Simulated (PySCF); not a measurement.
H3GeO3, charge +1, singlet, geometry from GFN2-xTB (a state made from the parent by changing its charge). Base run: DF-HF/6-311G** (PySCF).

The PySCF input:
```python
from pyscf import gto, scf

mol = gto.M(
    atom='''
O    -1.208788   -0.881438   -0.652461
Ge    0.010538    0.001789    0.004772
O    -0.211902    1.641464    0.164885
O     1.316402   -0.914784    0.419045
H    -2.047576   -0.491794   -0.949517
H     0.393774    2.302482    0.525918
H     2.150893   -0.629880    0.819157
''',
    basis='6-311g**',
    charge=1,
    spin=0,
    verbose=5,
)

mf = scf.RHF(mol)
mf = mf.density_fit(auxbasis='def2-universal-jkfit')
mf.kernel()
mf.analyze()
```

Each row names what was changed in the base input (with any setting that the change needs).

```csv
change,basis functions,E (Eh),HOMO (eV),HOMO-LUMO gap (eV)
base,116,-2301.49663,-20.55,16.83
basis = cc-pVTZ-DK; relativity = spin-free X2C; nucleus = Gaussian (with nucmod='G'; without mf = mf.density_fit(auxbasis='def2-universal-jkfit')),175,-2323.46247,-20.57,16.78
basis = jorge-DZP-DKH; relativity = spin-free X2C (without mf = mf.density_fit(auxbasis='def2-universal-jkfit')),103,-2323.28644,-20.66,16.92
basis = jorge-DZP-DKH; relativity = spin-free X2C; nucleus = Gaussian (with nucmod='G'; without mf = mf.density_fit(auxbasis='def2-universal-jkfit')),103,-2323.27453,-20.66,16.92
basis = ANO-RCC-VDZP; relativity = none (without mf = mf.density_fit(auxbasis='def2-universal-jkfit')),84,-2288.24275,-20.82,16.75
basis = jorge-DZP-DKH; relativity = none (without mf = mf.density_fit(auxbasis='def2-universal-jkfit')),103,-2296.39624,-20.64,16.98
basis = cc-pVTZ-DK; relativity = spin-free X2C (without mf = mf.density_fit(auxbasis='def2-universal-jkfit')),175,-2323.47559,-20.57,16.78
basis = cc-pVTZ-DK; relativity = none (without mf = mf.density_fit(auxbasis='def2-universal-jkfit')),175,-2288.56050,-20.55,16.86
basis = ANO-RCC-VDZP; relativity = spin-free X2C (without mf = mf.density_fit(auxbasis='def2-universal-jkfit')),84,-2323.41843,-20.83,16.74
basis = ANO-RCC-VDZP; relativity = spin-free X2C; nucleus = Gaussian (with nucmod='G'; without mf = mf.density_fit(auxbasis='def2-universal-jkfit')),84,-2323.40504,-20.83,16.74
```

Total energies compare only within one method and basis.

Basis sets contracted for a relativistic Hamiltonian are a mismatch without it, so the rows without relativity aren't non-relativistic limits. No row has spin-orbit coupling; sets with core potentials leave out the core electrons.
